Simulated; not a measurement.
Harmonic frequencies (cm⁻¹) at PBE0-D4/def2-TZVP from the program: 43, 162, 180, 185, 205, 225, 337, 356, 618, 630, 704, 721, 744, 780, 820, 855, 895, 914, 972, 1015, 1179, 1275, 1278, 1286, 1417, 1442, 1443, 1451, 1456, 2184, 2563, 2641, 3045, 3053, 3129, 3132, 3135, 3146, 3580.

Each molecule was computed in one conformer, which needn't be the lowest.

(1) Which molecule is it?
A. `CB(C)N[SiH3]`
B. `BN([SiH3])[SiH2]C`
C. `BN(C)[SiH2]C`
D. `BN[SiH](C)C`

## Answers

(1) D.

Wall-clock times of runs on species here: PBE0-D4/def2-TZVP vibrational analysis (4 runs), 90 s to 4.8 min each. They ran on 2 to 4 threads of AMD EPYC 7R13 or Arm Neoverse V2 (where recorded), plus one NVIDIA H100 GPU for one of the runs. Some shared hosts and GPUs; development build.
